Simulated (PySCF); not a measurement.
What settings do to a single point of [Dy(NH3)2]3+

The sound run of [Dy(NH3)2]3+ (singlet in the valence; each metal's 4f electrons, 9 of them, lie in its core potential, out of spins and levels) uses PySCF 2.14.0, RKS PBE, Dy lcecp-1-SVP with ECP55, N def2-SVP, H def2-SVP; non-relativistic Hamiltonian with scalar-relativistic core potentials where named; density fitting; no spin-orbit coupling, grid (50, 194), threshold 1e-8 Eh and 55 cycles, at the relaxed geometry:

```xyz
9

Dy    0.1187    1.1575    0.0002
N    -0.0194   -0.1859    1.9392
H     0.7582   -0.0471    2.6342
H    -0.8763   -0.0381    2.5317
H    -0.0165   -1.2269    1.7990
N    -0.0210   -0.1853   -1.9400
H     0.7751   -0.8525   -2.1043
H    -0.8621   -0.8108   -2.0160
H    -0.0552    0.3517   -2.8440
```

There Dy1 has a Mulliken charge of 2.00 e and the dipole about the centre of mass is 4.10 D. Each run below changes one thing and starts from free metal ions and neutral atoms unless it says otherwise; with 55 cycles, smearing, a level shift and second-order steps follow where DIIS fails, and their cycles count. Energy shifts count from the sound run. On f atoms grids over 110 angular points are at least (60, 302).

```tsv
change	outcome	cycles	energy shift (eV)	largest force component (eV/Å)	charge on Dy1 (e)	dipole about the centre of mass (D)
spin (2S) set to 1, limit 80 cycles	refused	–	–	–	–	–
grid (30, 86)	converged	11	-0.0117	0.07	2.00	4.10
threshold 1e-05	converged	9	0.0000	0.01	2.00	4.10
charge changed by +4, spin kept, limit 56 cycles	converged	23	–	12.21	2.89	21.40
```

How does the run with this change end: start from a density of up to 30 smeared cycles (not counted)?

outcome converged, cycles 6, energy shift (eV) 0.0000, largest force component (eV/Å) 0.01, charge on Dy1 (e) 2.00, dipole about the centre of mass (D) 4.10.

Unsound on purpose, so not properties of the compound: charge changed by +4, spin kept, limit 56 cycles.

Forces carry noise of the integration grid, about 0.01 to 0.03 eV/Å.

A frequency check found unstable modes (1, the lowest at -29 cm⁻¹), so the relaxed geometry is a saddle point, or these are noise. An lcecp potential fixes the number of 4f electrons, so in runs with it no electron can move into or out of that shell.

Run times: 6 of the runs behind this (PySCF; inputs of 9 atoms) needed 3.3 to 68 s of wall time each (median 5.3 s), on 2 threads of Arm Neoverse V1. The hosts were shared with other jobs.
